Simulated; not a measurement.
A set of 12 reactions (ligand exchange), with CCSD(T)/CBS values in kJ/mol:

```csv
reaction,ΔE
`C[N](C)[Mg][N](C)C` + NH₃ → `C[N](C)[Mg][NH2]` + `CNC`,-9.4
`[AlH2][O]/C=N\[SiH3]` + `C[SiH2]BN` → `C[SiH2]B[NH][AlH2]` + `O/C=N/[SiH3]`,47.0
`[F][AlH][NH][SiH3]` + CH₃NH₂ → `C[NH][AlH][F]` + `N[SiH3]`,13.3
`C[O][Zr]([OH])([Cl])[c]1ccccc1` + CH₃SH → `C[O][Zr]([OH])([Cl])[S]C` + `c1ccccc1`,-128.7
`CB(Cl)[C](=N)[AlH2]` + CH₃NH₂ → `CNB(C)Cl` + `N=[CH][AlH2]`,-120.6
`F[CH2][AlH][Br]` + CH₃SH → `C[S][AlH][CH2]F` + HBr,52.5
`BC(C)(F)[SiH3]` + `B[SiH2]O` → `BO[SiH2]B` + `CC(F)[SiH3]`,-133.1
`ClB(Cl)B1CN1` + `N=C=O` → `O=C=NB(Cl)Cl` + `B1CN1`,-92.8
`Cl[CH2][GeH2][SeH]` + NH₃ → `[NH2][GeH2][CH2]Cl` + H₂Se,56.2
`O[SiH2][SiH]([SiH3])S` + `[AsH3]` → `[SiH3][SiH](S)[AsH2]` + `O[SiH3]`,-36.6
`CB[SiH2][SiH2]Cl` + NH₃ → `N[SiH2][SiH2]Cl` + `BC`,-44.3
`O[SiH](F)O[SiH2]F` + `C[SiH](O)O` → `C[Si@H](O)O[Si@@H](O)F` + `O[SiH2]F`,-8.0
```

Program: an electronic-structure code. Geometries: PBE0-D4/def2-TZVP. ΔE: electronic, gas phase. CBS: MP2 limit from def2 TZ/QZ plus the TZ coupled-cluster correction, frozen cores. This one scheme is used for every species. Double bonds are as drawn, so ΔE can hold a change between cis and trans. DFT in def2-TZVPP. B3LYP here is the variant with VWN-RPA as its local correlation; programs differ in this. def2 core potentials past Kr. For As, Br, Ge, Mg, Se, Zr outer-core shells are correlated without core-valence functions, which leaves a few kJ/mol of doubt a bond. Scalar relativity is left out up to krypton. One conformer a species, not always the lowest. Close contacts that the SMILES don't draw, and that count in the energies: H···Zr 2.73 Å in `C[O][Zr]([OH])([Cl])[S]C`; Al···Cl 2.61 Å in `CB(Cl)[C](=N)[AlH2]`.

(1) Give the mean, mean absolute and largest difference (level minus CCSD(T)/CBS, kJ/mol) for: PBE-D4, B3LYP-D4, ωB97M-V, B2PLYP, PBE, r2SCAN, PBE0, B3LYP, HF/def2-TZVPP, MP2/def2-TZVPP, SCS-MP2/def2-TZVPP, CCSD/def2-TZVPP, HF/def2-QZVPP, MP2/def2-QZVPP. (Best estimate.)

The largest T1 diagnostic in the set is 0.018, for `N=C=O` (customary mark 0.02).

CCSD(T)/CBS is a level of theory with its own doubt, and the functionals carry their triple-zeta basis error, so these figures describe this set and don't rank the functionals.

Results:

(1) The calculation gave: 
```json
{"level": "PBE-D4", "mean": "4.0", "mean absolute": "7.2", "largest": "17.9"}
{"level": "B3LYP-D4", "mean": "-0.9", "mean absolute": "2.4", "largest": "4.3"}
{"level": "ωB97M-V", "mean": "-1.3", "mean absolute": "2.4", "largest": "-5.7"}
{"level": "B2PLYP", "mean": "-2.3", "mean absolute": "3.7", "largest": "-7.4"}
{"level": "PBE", "mean": "3.3", "mean absolute": "6.1", "largest": "14.7"}
{"level": "r2SCAN", "mean": "0.7", "mean absolute": "3.5", "largest": "8.9"}
{"level": "PBE0", "mean": "1.4", "mean absolute": "3.8", "largest": "7.8"}
{"level": "B3LYP", "mean": "-2.1", "mean absolute": "4.7", "largest": "-8.6"}
{"level": "HF/def2-TZVPP", "mean": "-7.1", "mean absolute": "12.7", "largest": "-35.3"}
{"level": "MP2/def2-TZVPP", "mean": "-1.8", "mean absolute": "2.1", "largest": "-6.9"}
{"level": "SCS-MP2/def2-TZVPP", "mean": "-2.6", "mean absolute": "4.3", "largest": "-10.0"}
{"level": "CCSD/def2-TZVPP", "mean": "-1.1", "mean absolute": "3.0", "largest": "-6.8"}
{"level": "HF/def2-QZVPP", "mean": "-7.2", "mean absolute": "13.1", "largest": "-36.5"}
{"level": "MP2/def2-QZVPP", "mean": "-1.7", "mean absolute": "2.6", "largest": "-8.0"}
```

Wall-clock times of runs on species here (2 to 20 atoms): PBE-D4/def2-TZVPP single point (44 runs), 0.35 to 8.5 s each on 2 to 4 threads, plus one NVIDIA H100 GPU for 4 of the runs; B3LYP-D4/def2-TZVPP single point (44 runs), 0.45 to 12 s each on 2 to 4 threads, plus one NVIDIA H100 GPU for 4 of the runs; wB97M-V/def2-TZVPP single point (44 runs), 1.1 to 21 s each on 2 to 4 threads, plus one NVIDIA H100 GPU for 4 of the runs; CCSD(T)/def2-QZVPP single point (9 runs), 6.5 s to 8.6 min each on 2 to 4 threads, plus one NVIDIA H100 GPU for one of the runs; PBE0-D4/def2-TZVP relaxation (44 runs), 1.4 s to 1.9 min each on 2 to 4 threads, plus one NVIDIA H100 GPU for 4 of the runs; PBE0-D4/def2-TZVP vibrational analysis (31 runs), 3.5 s to 3.3 min each on 2 to 4 threads, plus one NVIDIA H100 GPU for one of the runs. They ran on various AMD EPYC, Arm Neoverse and Intel Xeon processors (where recorded). Some hosts and some GPUs were shared, and the program was a development build.
